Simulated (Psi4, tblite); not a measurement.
Approach curve of the dimer BeF2 ··· C2H4 (SMILES [F][Be][F] and C=C). Monomers: optimised at B3LYP-D3(BJ) (def2-TZVP), held rigid. Orientation: lowest of the rigid-body minima from ten starts at GFN2-xTB. The monomers approach along the line of their centres of mass (distance R); nothing else relaxes.

Geometry at R = 2.64 Å (first 3 atoms: monomer A):
```
9

Be     0.0000     0.0000     0.0000
F      1.2478    -0.1700    -0.5651
F     -1.2478     0.1700     0.5651
C      1.1645     0.7154     2.3564
C      1.0278    -0.5988     2.4507
H      0.3905     1.3943     2.6934
H      2.0560     1.1670     1.9383
H      1.8018    -1.2777     2.1137
H      0.1363    -1.0504     2.8688
```

Computed with: MP2/aug-cc-pVTZ = Psi4 with DF-MP2/aug-cc-pVTZ, frozen core, counterpoise-corrected; GFN2-xTB (tblite); SCS-MP2/aug-cc-pVTZ = DF-SCS-MP2/aug-cc-pVTZ, frozen core, counterpoise-corrected run with Psi4; HF/aug-cc-pVTZ, counterpoise-corrected (Psi4); PBE/def2-TZVP, counterpoise-corrected (Psi4).

Interaction energies in kcal/mol (negative: bound); R is the distance of the centres of mass, d the Be1···C4 distance.

```json
[
 {"R / Å": "2.21", "d / Å": "2.31", "MP2/aug-cc-pVTZ": "3.06", "GFN2-xTB": "-1.58", "SCS-MP2/aug-cc-pVTZ": "4.56", "HF/aug-cc-pVTZ": "8.50", "PBE/def2-TZVP": "3.48"},
 {"R / Å": "2.44", "d / Å": "2.53", "MP2/aug-cc-pVTZ": "-1.51", "GFN2-xTB": "-4.85", "SCS-MP2/aug-cc-pVTZ": "-0.41", "HF/aug-cc-pVTZ": "2.31", "PBE/def2-TZVP": "-1.06"},
 {"R / Å": "2.64", "d / Å": "2.72", "MP2/aug-cc-pVTZ": "-2.97", "GFN2-xTB": "-5.53", "SCS-MP2/aug-cc-pVTZ": "-2.15", "HF/aug-cc-pVTZ": "-0.20", "PBE/def2-TZVP": "-2.56"},
 {"R / Å": "2.81", "d / Å": "2.89", "MP2/aug-cc-pVTZ": "-3.30", "GFN2-xTB": "-5.21", "SCS-MP2/aug-cc-pVTZ": "-2.65", "HF/aug-cc-pVTZ": "-1.20", "PBE/def2-TZVP": "-2.92"},
 {"R / Å": "3.01", "d / Å": "3.08", "MP2/aug-cc-pVTZ": "-3.16", "GFN2-xTB": "-4.37", "SCS-MP2/aug-cc-pVTZ": "-2.68", "HF/aug-cc-pVTZ": "-1.65", "PBE/def2-TZVP": "-2.81"},
 {"R / Å": "3.31", "d / Å": "3.38", "MP2/aug-cc-pVTZ": "-2.57", "GFN2-xTB": "-2.96", "SCS-MP2/aug-cc-pVTZ": "-2.25", "HF/aug-cc-pVTZ": "-1.66", "PBE/def2-TZVP": "-2.26"},
 {"R / Å": "3.61", "d / Å": "3.67", "MP2/aug-cc-pVTZ": "-1.93", "GFN2-xTB": "-1.90", "SCS-MP2/aug-cc-pVTZ": "-1.72", "HF/aug-cc-pVTZ": "-1.39", "PBE/def2-TZVP": "-1.68"},
 {"R / Å": "4.13", "d / Å": "4.19", "MP2/aug-cc-pVTZ": "-1.11", "GFN2-xTB": "-0.87", "SCS-MP2/aug-cc-pVTZ": "-1.01", "HF/aug-cc-pVTZ": "-0.89", "PBE/def2-TZVP": "-0.95"},
 {"R / Å": "4.86", "d / Å": "4.91", "MP2/aug-cc-pVTZ": "-0.51", "GFN2-xTB": "-0.32", "SCS-MP2/aug-cc-pVTZ": "-0.47", "HF/aug-cc-pVTZ": "-0.45", "PBE/def2-TZVP": "-0.42"},
 {"R / Å": "5.80", "d / Å": "5.84", "MP2/aug-cc-pVTZ": "-0.21", "GFN2-xTB": "-0.11", "SCS-MP2/aug-cc-pVTZ": "-0.20", "HF/aug-cc-pVTZ": "-0.20", "PBE/def2-TZVP": "-0.16"},
 {"R / Å": "7.13", "d / Å": "7.16", "MP2/aug-cc-pVTZ": "-0.07", "GFN2-xTB": "-0.03", "SCS-MP2/aug-cc-pVTZ": "-0.07", "HF/aug-cc-pVTZ": "-0.07", "PBE/def2-TZVP": "-0.05"}
]
```

Lowest grid point: MP2/aug-cc-pVTZ -3.30 kcal/mol at R = 2.81 Å; GFN2-xTB -5.53 kcal/mol at R = 2.64 Å; SCS-MP2/aug-cc-pVTZ -2.68 kcal/mol at R = 3.01 Å; HF/aug-cc-pVTZ -1.66 kcal/mol at R = 3.31 Å; PBE/def2-TZVP -2.92 kcal/mol at R = 2.81 Å.
